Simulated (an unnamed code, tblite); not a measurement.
Removing and adding an electron: RhCp(isoprene) (C₁₀H₁₃Rh). The state is a singlet with charge 0. Geometry: PBE-D4/def2-SVP. The unnamed code, gas phase; energy differences of separate SCF runs; the oxidised species was run as a doublet alone; the reduced species was run as a doublet alone.

```tsv
atom	x (Å)	y (Å)	z (Å)
Rh1	-0.0784	0.3534	-0.2441
C2	2.1370	0.4076	-0.6737
C3	1.6082	1.7537	-0.6165
C4	0.6502	1.9024	-1.6665
C5	0.5655	0.6349	-2.3611
C6	1.5103	-0.2692	-1.7682
H7	2.9087	-0.0046	-0.0121
H8	1.9042	2.5286	0.1008
H9	0.0835	2.8099	-1.9048
H10	-0.0734	0.4224	-3.2271
H11	1.7031	-1.3004	-2.0875
C12	-0.4801	0.4398	1.8466
C13	-0.7541	-0.8839	1.3347
C14	-0.0564	-2.1265	1.8185
C15	-1.6883	-0.9181	0.2315
C16	-2.2113	0.3447	-0.2207
H17	0.3826	0.5416	2.5269
H18	0.0302	-2.8877	1.0171
H19	0.9600	-1.8924	2.1926
H20	-0.6205	-2.5835	2.6612
H21	-1.8547	-1.8634	-0.3124
H22	-2.7269	0.3607	-1.1951
H23	-1.3016	1.1457	2.0582
H24	-2.5980	1.0842	0.5017
```

In the def2 sets Rh takes a core potential; there is no spin–orbit coupling. The xTB rows come from tblite. LC-ωPBE has ω = 0.4 bohr⁻¹. Single mean-field runs in def2-TZVP are fitted with def2-universal-jkfit.

Estimate orbital energies and vertical ionisation energies and electron affinities at: GFN1-xTB; GFN2-xTB; PBE-D4/def2-TZVP; r2SCAN-D4/def2-TZVP; r2SCANh-D4/def2-TZVP; PBE0-D4/def2-TZVP; BHLYP-D4/def2-TZVP; LC-ωPBE/def2-TZVP.


| level | −HOMO (eV) | vertical IE (eV) | −LUMO (eV) | vertical EA (eV) | HOMO–LUMO gap (eV) | IE − EA (eV) | remarks |
| --- | --- | --- | --- | --- | --- | --- | --- |
| GFN1-xTB | 10.23 | 12.77 | 7.46 | 4.79 | 2.77 | 7.99 | – |
| GFN2-xTB | 9.16 | 11.72 | 6.49 | 3.83 | 2.66 | 7.90 | – |
| PBE-D4/def2-TZVP | 4.58 | 7.08 | 1.35 | -0.90 | 3.23 | 7.98 | HOMO above zero (-1 doublet) |
| r2SCAN-D4/def2-TZVP | 4.70 | 7.04 | 1.18 | -1.00 | 3.52 | 8.04 | HOMO above zero (-1 doublet) |
| r2SCANh-D4/def2-TZVP | 5.11 | 7.07 | 0.80 | -0.99 | 4.31 | 8.06 | HOMO above zero (-1 doublet) |
| PBE0-D4/def2-TZVP | 5.60 | 7.14 | 0.31 | -0.94 | 5.29 | 8.08 | HOMO above zero (-1 doublet) |
| BHLYP-D4/def2-TZVP | 6.37 | 7.07 | -0.88 | -1.03 | 7.26 | 8.09 | HOMO above zero (-1 doublet) |
| LC-ωPBE/def2-TZVP | 8.01 | 7.29 | -1.84 | -0.94 | 9.85 | 8.22 | HOMO above zero (-1 doublet) |

Relaxing the reduced species (PBE-D4/def2-SVP) changes its energy by -0.42 eV at PBE-D4/def2-TZVP, so the adiabatic electron affinity to this nearest minimum is -0.48 eV. At PBE0-D4/def2-TZVP it is -0.53 eV. The highest occupied level of the relaxed charge -1 doublet lies above zero (up to 2.26 eV). By energy differences, losing it releases 0.48 eV (each at its own geometry, to the charge 0 singlet, at PBE-D4/def2-TZVP).     A HOMO above zero means that the electron is unbound at that level or that self-interaction error raises the level; the energy of removing that electron tells which. Raw xTB energy differences between charge states are shifted by several eV; the methods need an empirical correction for them. Sets without diffuse functions give affinities that are too small. A negative affinity means that the extra electron isn't bound; its size then hangs on the basis.

Wall time of the runs with 24 atoms in the input: PBE-D4/def2-TZVP single point in the unnamed code (4 runs), 2.1 to 5.5 s each on one NVIDIA H100 GPU, with 2 threads; BHLYP-D4/def2-TZVP single point in the unnamed code (3 runs), 2.2 to 3.7 s each on one NVIDIA H100 GPU, with 2 threads; r2SCAN-D4/def2-TZVP single point in the unnamed code (3 runs), 2.7 to 7 s each on one NVIDIA H100 GPU, with 2 threads; r2SCANh-D4/def2-TZVP single point in the unnamed code (3 runs), 2.7 to 4.8 s each on one NVIDIA H100 GPU, with 2 threads; LC-wPBE/def2-TZVP single point in the unnamed code (3 runs), 3.4 to 7 s each on one NVIDIA H100 GPU, with 2 threads; PBE0-D4/def2-TZVP single point in the unnamed code (3 runs), 2.8 to 6 s each on one NVIDIA H100 GPU, with 2 threads. They ran on 2 threads of AMD EPYC 7R13, plus one NVIDIA H100 GPU. The hosts and some GPUs were shared, so the times are rough. The unnamed code was a development build.
